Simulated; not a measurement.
The numbers below are computed, except where a source is named.
Code: a radial shooting solver on a logarithmic mesh with Libxc functionals. Model: scalar-relativistic Kohn-Sham, LDA (Slater exchange, Perdew-Wang correlation), spin-unpolarised, spherical densities, finite nucleus; Fermi nuclear charge, rms radius of each element as measured or else 0.836 A^(1/3) + 0.57 fm. Response by self-consistent Sternheimer equations with the Hartree and adiabatic LDA kernel, the relativistic mass of each level held fixed and spin-orbit coupling left out. For heavy and open-shell atoms this level of theory can miss by tens of per cent. Rank Ge, At3+, W+, Ta, Pa3+ (NIST ground configurations) by static dipole polarisability, largest first.

Answer. Ta 77.96, Ge 48.03, W+ 34.82, Pa3+ 12.63, At3+ 11.12 bohr^3.

Time and hardware: 5 timed runs behind this needed 1 to 2.6 s of wall time each (median 1.9 s), on one thread (processor not recorded).
